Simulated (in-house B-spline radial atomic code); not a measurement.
Ionisation energies along the 34-electron series, configuration [Ar] 3d10 4s2 4p4, as differences of self-consistent energies. NIST's values go from ground level to ground level; the uncertainty of those that are theory runs from under 0.1 % in few-electron ions to several per cent in heavy many-electron ones. Computed with a radial B-spline atomic code at the basis-set limit: non-relativistic Hartree-Fock, average of the configuration, point nuclei.

For ions that NIST doesn't list, the configuration is carried over from the isoelectronic series.

This level leaves out relativity, spin-orbit splitting included, which matters for heavy ions.

```json
{"ion": "Rg77+", "configuration after": "[Ar] 3d10 4s2 4p3", "ionisation energy (eV)": "6130.8", "IE/(q+1)² (eV)": "1.0077", "-ε less Coulomb ΔSCF (eV)": "0.52122"}
{"ion": "Cn78+", "configuration after": "[Ar] 3d10 4s2 4p3", "ionisation energy (eV)": "6277.0", "IE/(q+1)² (eV)": "1.0058", "-ε less Coulomb ΔSCF (eV)": "0.52165"}
{"ion": "Fl80+", "configuration after": "[Ar] 3d10 4s2 4p3", "ionisation energy (eV)": "6574.5", "IE/(q+1)² (eV)": "1.0021", "-ε less Coulomb ΔSCF (eV)": "0.52247"}
{"ion": "Mc81+", "configuration after": "[Ar] 3d10 4s2 4p3", "ionisation energy (eV)": "6725.9", "IE/(q+1)² (eV)": "1.0003", "-ε less Coulomb ΔSCF (eV)": "0.52287"}
{"ion": "Lv82+", "configuration after": "[Ar] 3d10 4s2 4p3", "ionisation energy (eV)": "6878.9", "IE/(q+1)² (eV)": "0.99853", "-ε less Coulomb ΔSCF (eV)": "0.52327"}
{"ion": "Ts83+", "configuration after": "[Ar] 3d10 4s2 4p3", "ionisation energy (eV)": "7033.6", "IE/(q+1)² (eV)": "0.99683", "-ε less Coulomb ΔSCF (eV)": "0.52366"}
{"ion": "Og84+", "configuration after": "[Ar] 3d10 4s2 4p3", "ionisation energy (eV)": "7190.1", "IE/(q+1)² (eV)": "0.99517", "-ε less Coulomb ΔSCF (eV)": "0.52404"}
```

Cost: 14 timed runs behind this took 0.04 to 0.13 s of wall time each (median 0.07 s), on one thread (processor not recorded).
